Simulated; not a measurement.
Input (r2SCAN/def2-TZVP):

Input:
```yaml
crystal:
  periodic: [false, false, false]
  atoms:
    - {symbol: K, position_ang: [-0.00000000, -0.00000000, -0.70776611]}
    - {symbol: F, position_ang: [0.00000000, 0.00000000, 1.49417289]}
basis:
  gaussian:
    orbitals: def2-TZVP
hamiltonian:
  xc: {name: r2SCAN}
relax: {f_tol: 0.003, max_steps: 100}
```

End of the output:

```
integrals: 0.02 GiB planned
481 factors; their error is unknown
mean field: 0.13 GiB planned
mean field evaluation 1: about -19037.2509 eV, gradient 5.4e1 eV
mean field evaluation 2: about -18726.8595 eV, gradient 1.8e2 eV
mean field evaluation 4: about -19041.5414 eV, gradient 1.6e1 eV
mean field evaluation 8: about -19041.9813 eV, gradient 1.2e-1 eV
mean field evaluation 16: about -19041.9813 eV, gradient 2.9e-5 eV
mean field -19041.98127331 eV, -699.7799046756 hartree, gradient 2.9e-5 eV, S^2 0.000000; 0 other end points of the search recorded, 0 dependent functions left out
the calculation of the forces begins
reference -19041.98131499 eV, -699.7799062075 hartree; 14, 14 occupied and 50, 50 virtual orbitals, 481 factors
relax step   1: F+E_penalty+E_count = -19041.98127331 eV  Δ(F+E_penalty+E_count) = +0.000e0 eV  max|allowed force component| = 7.020e-2 eV/Å  Δτ_max = 0.0000 Å  (26 SCF iters, accepted)
these checks for a lower state are left out or cut short: starts, cluster_reference, orbital_swaps, neighbouring_geometries, increment
integrals: 0.02 GiB planned
481 factors; their error is unknown
mean field: 0.13 GiB planned
mean field -19041.98156927 eV, -699.7799155521 hartree, gradient 2.0e-5 eV, S^2 0.000000; 0 other end points of the search recorded, 0 dependent functions left out
the calculation of the forces begins
reference -19041.98161043 eV, -699.7799170644 hartree; 14, 14 occupied and 50, 50 virtual orbitals, 481 factors
relax step   2: F+E_penalty+E_count = -19041.98156927 eV  Δ(F+E_penalty+E_count) = -2.960e-4 eV  max|allowed force component| = 3.365e-3 eV/Å  Δτ_max = 0.0040 Å  (26 SCF iters, accepted)
these checks for a lower state are left out or cut short: starts, cluster_reference, orbital_swaps, neighbouring_geometries, increment
integrals: 0.02 GiB planned
481 factors; their error is unknown
mean field: 0.13 GiB planned
mean field -19041.98156994 eV, -699.7799155765 hartree, gradient 2.6e-5 eV, S^2 0.000000; 0 other end points of the search recorded, 0 dependent functions left out
the calculation of the forces begins
reference -19041.98161107 eV, -699.7799170879 hartree; 14, 14 occupied and 50, 50 virtual orbitals, 481 factors
relax step   3: F+E_penalty+E_count = -19041.98156994 eV  Δ(F+E_penalty+E_count) = -6.660e-7 eV  max|allowed force component| = 2.450e-6 eV/Å  Δτ_max = 0.0002 Å  (17 SCF iters, accepted)
integrals: 0.02 GiB planned
481 factors; their error is unknown
mean field: 0.13 GiB planned
mean field evaluation 32: about -19037.2482 eV, gradient 5.4e1 eV
mean field -19041.98156994 eV, -699.7799155765 hartree, gradient 2.6e-5 eV, S^2 0.000000; 1 other end points of the search recorded, 0 dependent functions left out
the calculation of the forces begins
reference -19041.98161107 eV, -699.7799170879 hartree; 14, 14 occupied and 50, 50 virtual orbitals, 481 factors
Total energy: -19041.98161107 eV, -699.7799170879 hartree
Atom 0 at     0.000000    -0.000000    -0.703566 Å, force    -0.000000     0.000000    -0.000002 eV/Å
Atom 1 at    -0.000000     0.000000     1.489973 Å, force     0.000000    -0.000000     0.000002 eV/Å
Dipole moment:    -0.000000     0.000000    -1.775267 e Å
```
